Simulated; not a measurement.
Species: Mn, charge 1, quintet.

Wanted: septet-quintet gap (Mn+ (septet) against Mn+ (quintet), E(septet) - E(quintet)), in eV. UHF or UKS for unpaired electrons; spin-orbit terms are left out. The -DK rows use spin-free X2C, correlate 3s3p of the metal (1s2s2p frozen) and give its partners the cc-pVXZ-DK valence sets. CBS(X,Y): correlation extrapolated as X^-3, Hartree-Fock from the larger set. A bracket is a step between two methods taken in the basis named. Functionals run without relativity, which enters their misses. The UHF reference of Mn+ ([Mn+], quintet) is spin-contaminated (<S^2> up to 1.00 over the pure value in the sets run). Open-shell metal atoms are single determinants of the lowest configuration found, not pure terms.

CCSD(T)/CBS(cc-pwCVTZ-DK,cc-pwCVQZ-DK) + [CCSDT(Q) - CCSD(T)]/cc-pwCVTZ-DK gives -1.22 eV.

Q: What does PBE/def2-TZVPD give here, and how do the other levels compare?

A: PBE gives -0.96 eV, 0.26 eV above it. Differences of the others: r2SCAN/def2-TZVPD -0.13; B3LYP/def2-TZVPD 0.37; wB97M-V/def2-TZVPD 0.54; CCSD(T)/CBS(cc-pwCVTZ-DK,cc-pwCVQZ-DK) 0.36 eV. The last may not be CCSD(T)'s own miss: in cc-pwCVTZ-DK the quintet's amplitude equations may have converged on another solution (largest double amplitude 0.06, against 0.17 in CCSDT). Nearer than PBE: r2SCAN/def2-TZVPD.
